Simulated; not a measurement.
Cu(C2H4)(SH) (C2H5CuS). The state is a singlet with charge 0. Geometry PBE0-D4/def2-SVP, basis def2-TZVP.

| run | HOMO (eV) | LUMO (eV) |
| --- | --- | --- |
| A | -8.29 | 1.69 |
| B | -6.13 | -1.80 |
| C | -5.02 | -2.47 |
| D | -5.91 | -1.99 |
| E | -7.33 | -0.73 |
| F | -5.21 | -2.62 |

B3LYP takes the VWN-RPA correlation.

Task: The runs used B3LYP, BLYP, CAM-B3LYP, HF, PBE, PBE0. Estimate which is which.

Result: A HF (100 % exact exchange); B PBE0 (25 % exact exchange); C BLYP (0 % exact exchange); D B3LYP (20 % exact exchange); E CAM-B3LYP (range-separated); F PBE (0 % exact exchange). Exact exchange lowers occupied and raises empty levels; among semilocal functionals meta-GGAs tend to open the gap a little, and such runs are hard to tell apart. The gap grows from 2.55 eV (BLYP) to 9.98 eV (HF).

Time and hardware: 6 timed runs behind this (inputs of 9 atoms) took 1.4 to 3.5 s of wall time each (median 2.1 s), on 4 threads of Arm Neoverse V1. For example: PBE0-D4/def2-TZVP single point, 3.5 s. The hosts were shared, and the program was a development build.
